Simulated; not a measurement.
Here is a job for the program.
Input:
```yaml
crystal:
  periodic: [false, false, false]
  atoms:
    - {symbol: Si, position_ang: [-0.55400000, -0.01010000, -0.00640000]}
    - {symbol: Si, position_ang: [1.55890000, 0.86810000, -0.09950000]}
    - {symbol: H, position_ang: [-0.93970000, -0.99400000, -1.03200000]}
    - {symbol: H, position_ang: [-1.48610000, 1.11320000, -0.20730000]}
    - {symbol: H, position_ang: [-0.98950000, -0.62700000, 1.25750000]}
    - {symbol: H, position_ang: [2.41040000, -0.35010000, 0.08770000]}
basis:
  gaussian:
    orbitals: 6-31G
    fitting: {mean_field: cc-pVTZ-JKFIT, correlation: cc-pVTZ-RIFIT}
magnetization: {spin_polarized: false}
correlation: {method: ccsd}
```

Problem. Give the MP2 correlation energy at the level CCSD/6-31G.

Solution. -0.0948 Eh

Problem. Estimate the T1 diagnostic that CCSD/6-31G returns for this input.

Solution. 0.012

Problem. Predict the total energy from CCSD/6-31G.

Solution. -580.1321 Eh

Problem. What is the computed coupled-cluster correlation energy (without the perturbative part) (CCSD/6-31G)?

Solution. -0.1301 Eh
